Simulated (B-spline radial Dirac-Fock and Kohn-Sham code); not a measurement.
Scattering functions of W³⁹⁺

System: tungsten as W³⁹⁺, configuration 1s2 2s2 2p6 3s2 3p6 3d10 4s2 4p5.

Calculated with a radial B-spline solver, using Dirac-Fock orbitals of the configuration average with a finite nucleus. f₀ is the Fourier transform of the spherical electron density, S the Waller-Hartree incoherent function, and s = sin θ/λ. The electron scattering factor follows from the Mott-Bethe formula f_e = 0.023934 Å⁻¹·(Z − f₀)/s².

| s (Å⁻¹) | f₀ | S | f_e (Å) |
| --- | --- | --- | --- |
| 0 | 35.000 | 0.000 | – |
| 0.08 | 34.901 | 0.100 | 146.219 |
| 0.1 | 34.845 | 0.156 | 93.714 |
| 0.12 | 34.777 | 0.224 | 65.191 |
| 0.15 | 34.653 | 0.348 | 41.855 |
| 0.19 | 34.447 | 0.552 | 26.224 |
| 0.23 | 34.195 | 0.799 | 18.009 |
| 0.29 | 33.736 | 1.241 | 11.459 |
| 0.36 | 33.089 | 1.850 | 7.555 |
| 0.45 | 32.101 | 2.749 | 4.952 |
| 0.56 | 30.705 | 3.962 | 3.304 |
| 0.7 | 28.730 | 5.580 | 2.211 |
| 0.87 | 26.213 | 7.523 | 1.511 |
| 1.09 | 23.063 | 9.864 | 1.026 |
| 1.35 | 19.805 | 12.316 | 0.712 |
| 1.69 | 16.423 | 15.008 | 0.482 |
| 2.11 | 13.247 | 17.699 | 0.327 |
| 2.63 | 10.191 | 20.464 | 0.221 |
| 3.28 | 7.469 | 23.317 | 0.148 |
| 4.09 | 5.635 | 26.043 | 0.098 |
| 5.1 | 4.601 | 28.430 | 0.064 |
| 6.36 | 3.685 | 30.398 | 0.042 |
| 7.93 | 2.661 | 31.905 | 0.027 |

f₀ starts at the number of electrons, 35, and has fallen to half at s ≈ 1.58 Å⁻¹. The sum of ⟨r²⟩ over the electrons is 2.112 bohr². For an ion f_e diverges as s goes to zero, because of the net charge.
